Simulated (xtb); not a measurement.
xtb input (GFN2-xTB):

```bash
xtb mol.xyz --gfn 2 --ohess tight --chrg -1 --uhf 0
```
mol.xyz:
```
3

Sb    -0.32652195    -0.31975551     0.62054549
H     -0.73874099     0.97352210    -0.32945753
H      1.03380471    -0.57601945    -0.34508680
```

From its output:

```
[ERROR] Program stopped due to fatal error
-3- Single point calculation terminated
-2- xtb_calculator_singlepoint: Electronic structure method terminated
-1- scf: Self consistent charge iterator did not converge
########################################################################
```

Convergence was not reached.
